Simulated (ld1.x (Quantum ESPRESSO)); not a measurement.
**How hard is this astatine TM potential?**

- Element: astatine
- Generator: ld1.x (Quantum ESPRESSO) 7.5
- Type: norm-conserving Troullier–Martins (Kleinman–Bylander form)
- Functional: PBE
- Relativity: scalar-relativistic
- Frozen core: [Xe] 4f14 5d10
- Valence charge: 7
- Reference configuration: 6s2 6p5
- Partial waves: 6s (bound): rc 1.70 bohr; 6d channel at 0.25 Ry: rc 1.30 bohr; 6p (bound): rc 1.60 bohr
- Local potential: the p channel
- Core correction: Bessel-smoothed model core inside 0.85 bohr

The pseudo-atom Hamiltonian at the reference potential is diagonalised in spherical Bessel functions j_l(qr) that vanish at 20 bohr, with q² up to the cutoff. All-electron valence levels (Ry): 6s -1.4240, 6p -0.4900.

Problem. How do the lowest levels (Ry) of each channel move with the cutoff, and are there ghosts?

Solution.

```
cutoff (Ry)      s #1     s #2     d #1    d #2     p #1    f #1  Σ f·Δε (mRy)
          8   -1.8892  -1.1938   0.0468  0.1058  -0.3913  0.1138         953.7
         21  -11.0301  -1.4076   0.0447  0.1029  -0.4249  0.1138         358.0
         40  -13.1284  -1.4231   0.0440  0.1021  -0.4796  0.1138          53.7
         70  -13.2385  -1.4239   0.0434  0.1014  -0.4881  0.1138           9.7
        110  -13.2561  -1.4240   0.0421  0.1000  -0.4896  0.1138           1.9
        200  -13.2669  -1.4240   0.0148  0.0842  -0.4899  0.1138           0.2
        400  -13.2672  -1.4240  -2.0801  0.0577  -0.4900  0.1138           0.0
```

Result: ghost states, extra bound levels that the all-electron valence spectrum of the same l lacks: s at -180.5 eV, d at -28.3 eV (a true bound ghost makes a file unfit for plane-wave use); 10 mRy is reached at 70 Ry and 1 mRy at 160 Ry.

Run time: the calculation behind this took 1.8 s (wall time) on one thread (processor not recorded).
